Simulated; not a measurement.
Breaking the C1–Al2 bond in CH5Al (SMILES [CH3][AlH2]) (multiplicity 1 held, fragments rigid). Energies count from the point at 1.955 Å.
Geometry at that point (charge 0, multiplicity 1):
```xyz
7

C     -1.23513    -0.09453    -0.00079
Al     0.71445     0.04940    -0.00254
H     -1.68014     0.54438    -0.76955
H     -1.59248    -1.11401    -0.15613
H     -1.63919     0.25554     0.95568
H      1.39873     1.47810     0.02981
H      1.63600    -1.23903    -0.02206
```

R- and RO- levels are restricted; in cc, def2 and unpolarised 6-31G sets they are followed outwards from rest. U- levels take the lowest unrestricted solution at each point, which mixes spins at long bonds. Active spaces are followed from a long bond inwards. Curves can end on different states.

Frozen-core correlation.

The values were computed with Gaussian orbitals. Each number belongs to the level named beside it.

| level | energy at R = 6.256 Å (kcal/mol) |
|---|---|
| R-HF/cc-pV(D+d)Z | 171.86 |
| R-MP2/cc-pV(D+d)Z | 95.27 |
| R-SCS-MP2/cc-pV(D+d)Z | … |
| U-CCSD/cc-pV(D+d)Z | 86.78 |
| U-CCSD(T)/cc-pV(D+d)Z | 88.00 |
| R-CCSDT/cc-pV(D+d)Z | 88.62 |
| CASSCF(2,2)/cc-pV(D+d)Z | … |
| SC-NEVPT2 on CASSCF(2,2)/cc-pV(D+d)Z | 89.37 |
| FIC-MRCISD+Q on CASSCF(2,2)/cc-pV(D+d)Z | 87.55 |

Problem. Some entries are withheld; supply them.

Solution. 
- R-SCS-MP2/cc-pV(D+d)Z, energy at R = 6.256 Å (kcal/mol): 81.89
- CASSCF(2,2)/cc-pV(D+d)Z, energy at R = 6.256 Å (kcal/mol): 76.75

Doubts at one or more of the structures used: a restricted determinant that unrestricted orbitals would lower (R-HF/cc-pV(D+d)Z, R-MP2/cc-pV(D+d)Z, R-SCS-MP2/cc-pV(D+d)Z, R-CCSDT/cc-pV(D+d)Z); a spin-contaminated determinant (U-CCSD/cc-pV(D+d)Z, U-CCSD(T)/cc-pV(D+d)Z); other coupled-cluster roots lie near (R-CCSDT/cc-pV(D+d)Z).
